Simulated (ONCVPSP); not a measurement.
**PBEsol ONCV dataset for uranium, scalar-relativistic all-electron reference.**

uranium, optimised norm-conserving Vanderbilt (ONCV), made with ONCVPSP 4.0.1 (PBEsol, scalar-relativistic). Core [Xe] 4f14 5d10, reference 5f3 6s2 6p6 6d1 7s2. Waves: 6s+7s: rc 2.70 bohr, ncon 4, nbas 7, qcut 4.5 1/bohr, 2 projectors; 6p: rc 2.10 bohr, ncon 5, nbas 10, qcut 3.4 1/bohr, 2 projectors, debl 2.7 Ha; 6d: rc 3.60 bohr, ncon 4, nbas 8, qcut 4.4 1/bohr, 1 projector; 5f: rc 1.85 bohr, ncon 3, nbas 7, qcut 7.6 1/bohr, 1 projector. Local part: polynomial inside 1.20 bohr (lpopt 5, dvloc0 6 Ha). Core correction: none.

All-electron outer shells of the reference configuration (PBEsol, scalar-relativistic, ld1.x):

```json
{"shell": "5d", "level (eV)": "-98.94", "outermost node (bohr)": "0.43", "outermost maximum (bohr)": "0.80"}
{"shell": "6s", "level (eV)": "-47.92", "outermost node (bohr)": "0.78", "outermost maximum (bohr)": "1.35"}
{"shell": "6p", "level (eV)": "-23.26", "outermost node (bohr)": "0.89", "outermost maximum (bohr)": "1.61"}
{"shell": "7s", "level (eV)": "-4.27", "outermost node (bohr)": "1.75", "outermost maximum (bohr)": "3.46"}
{"shell": "5f", "level (eV)": "-3.36", "outermost node (bohr)": "0.44", "outermost maximum (bohr)": "1.07"}
{"shell": "6d", "level (eV)": "-2.35", "outermost node (bohr)": "1.07", "outermost maximum (bohr)": "2.41"}
```

Does the generator finish with these settings?

Yes, a potential is produced and its reference levels are reproduced.

Estimate the cutoffs (Ha) at which the residual kinetic energy of the hardest occupied pseudo-wave falls to 1 and 0.1 mHa per electron.

60 Ha and 75 Ha.

Does the potential have ghost states?

Ghosts flagged at negative energy: s at -67.7 eV; GHOST(+) flagged for p at 84.2 eV. A true bound ghost makes a file unfit for plane-wave use.

Which valence shell sets the plane-wave cutoff?

6p: 60 Ha for 1 mHa per electron, against 26 Ha for 5f.

Its largest configuration-test error is -12 meV (5f3 6s2 6p6 6d1 7s0). 1 of 4 tests not solved or not reliable.

Cost: the ONCVPSP run behind this took 4 s of wall time on one thread (processor not recorded).
